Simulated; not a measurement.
All numbers were calculated with an electronic-structure code.

A structure relaxed at PBE0-D4/def2-TZVP, charge 0, multiplicity 1:

Cartesian coordinates in Å:
```
B 1.758 -0.745 -0.607
Si -0.134 -0.087 -0.470
C -0.796 -0.025 1.282
S -0.213 1.848 -1.401
H 2.557 -0.265 -1.356
H 2.112 -1.680 0.052
H -0.963 -1.057 -1.252
H -0.211 0.663 1.896
H -1.836 0.311 1.292
H -0.753 -1.019 1.735
H -1.521 2.055 -1.170
```

**Question.** Give its formula and SMILES.

**Answer.** CH7BSSi, `B[SiH](C)S`.

**Question.** Summarise the bond lengths by kind.

**Answer.** 1 × B–Si 2.008 Å; 2 × B–H 1.195 to 1.197 Å; 1 × C–Si 1.874 Å; 1 × S–Si 2.149 Å; 1 × H–Si 1.497 Å; 3 × C–H 1.092 to 1.093 Å; 1 × H–S 1.344 Å.

Wall-clock time of a run on this molecule: PBE0-D4/def2-TZVP vibrational analysis, 5.8 min. It ran on 2 threads of Arm Neoverse N1. Shared host; development build.
